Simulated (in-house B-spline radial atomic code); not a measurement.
Successive ionisation energies of actinium; each step leads to the configuration of the next row (after the last: [He] 2s2 2p2). NIST's values go from ground level to ground level; the uncertainty of those that are theory runs from under 0.1 % in few-electron ions to several per cent in heavy many-electron ones. Computed with a radial B-spline atomic code at the basis-set limit: non-relativistic Hartree-Fock, average of the configuration, point nuclei.

This level leaves out relativity, spin-orbit splitting included, which matters for heavy ions.

```tsv
ion	configuration	ionisation energy (eV)	tabulated value (eV)	tabulated kind	computed minus tabulated (eV)	highest orbital	largest mean radius (bohr)
Ac69+	[Ar] 3d2	8135.1	8310	tabulated theory	-175	3d	0.16727
Ac70+	[Ar] 3d1	8308.8	8480	tabulated theory	-171	3d	0.16659
Ac71+	[Ne] 3s2 3p6	8765.2	8970	tabulated theory	-205	3p	0.16592
Ac72+	[Ne] 3s2 3p5	8913.6	9120	tabulated theory	-206	3p	0.16543
Ac73+	[Ne] 3s2 3p4	9062.9	9290	tabulated theory	-227	3p	0.16493
Ac74+	[Ne] 3s2 3p3	9213.1	9440	tabulated theory	-227	3p	0.16444
Ac75+	[Ne] 3s2 3p2	9364.1	10480	tabulated theory	-1116	3p	0.16396
Ac76+	[Ne] 3s2 3p1	9515.9	10660	tabulated theory	-1144	3p	0.16347
Ac77+	[Ne] 3s2	9803.4	11030	tabulated theory	-1227	3s	0.16299
Ac78+	[Ne] 3s1	9953.2	11200	tabulated theory	-1247	3s	0.16246
Ac79+	[He] 2s2 2p6	23097.7	23480	tabulated theory	-382	2p	0.070002
Ac80+	[He] 2s2 2p5	23496.3	23890	tabulated theory	-394	2p	0.069762
Ac81+	[He] 2s2 2p4	23897.6	24340	tabulated theory	-442	2p	0.069524
Ac82+	[He] 2s2 2p3	24301.8	24760	tabulated theory	-458	2p	0.069287
```

(1) Where is the largest jump?

## Answers

(1) From Ac78+ to Ac79+, by a factor of 2.32 (9953.2 to 23098 eV); the highest orbital goes from 3s to 2p.

Cost: 15 timed runs behind this needed 0.02 to 0.05 s of wall time each (median 0.04 s), on one thread (processor not recorded).
